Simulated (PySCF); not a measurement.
Si(Cl)(NCO)(OH)2 (CH2ClNO3Si), SMILES O[Si](N=C=O)(Cl)O. Atoms are numbered in the order given.

```xyz
9

O      2.7746    -1.3432    -1.5286
C      1.7753    -0.8087    -1.2018
N      0.7332    -0.2560    -0.9171
Si    -0.5263     0.4464     0.0264
O     -1.9368     0.4031    -0.8424
O     -0.2205     2.0184     0.4274
Cl    -0.6289    -0.6169     1.7864
H     -2.0996    -0.4120    -1.3481
H     -0.5635     2.6683    -0.2113
```

The structure is a stationary point at PBE-D3(BJ)/def2-SVP. The structure was generated by enumeration, and PubChem lists no compound with its InChIKey, so it may never have been made. Other conformers were not sampled.

Method: PBE/def2-TZVP (PySCF).

ESP charges are fitted to the potential on shells at 1.4 to 2.0 van der Waals radii. Atomic charges (e):

| atom | Mulliken | meta-Löwdin | ESP fit | IAO | Löwdin |
|---|---|---|---|---|---|
| O1 | -0.18 | -0.31 | -0.33 | -0.32 | 0.21 |
| C2 | 0.21 | 0.46 | 0.56 | 0.50 | -0.34 |
| N3 | -0.17 | [?] | -0.43 | -0.58 | 0.08 |
| Si4 | 0.58 | [?] | 0.57 | 1.47 | -0.44 |
| O5 | -0.46 | -0.72 | -0.58 | -0.77 | -0.08 |
| O6 | -0.45 | -0.71 | -0.55 | -0.76 | -0.07 |
| Cl7 | -0.20 | -0.27 | -0.11 | -0.30 | 0.27 |
| H8 | 0.32 | [?] | 0.42 | 0.38 | 0.19 |
| H9 | 0.33 | [?] | 0.44 | 0.38 | 0.20 |

**Question.** What belongs in the gaps? (Estimate from the structure and the level; the computed values follow.)

**Answer.** 
- N3, meta-Löwdin: -0.50
- Si4, meta-Löwdin: 1.33
- H8, meta-Löwdin: 0.36
- H9, meta-Löwdin: 0.36

**Question.** Give the Mayer and Wiberg (Löwdin basis) orders of the bonds. (An estimate is asked for; the answer gives what the named calculation found.)

**Answer.** 
| bond | Mayer | Wiberg |
|---|---|---|
| O1–C2 | 2.14 | 2.83 |
| C2–N3 | 2.03 | 2.45 |
| N3–Si4 | 1.05 | 1.27 |
| Si4–O5 | 1.27 | 1.68 |
| Si4–O6 | 1.32 | 1.70 |
| Si4–Cl7 | 1.20 | 1.81 |
| O5–H8 | 0.87 | 1.00 |
| O6–H9 | 0.87 | 1.00 |
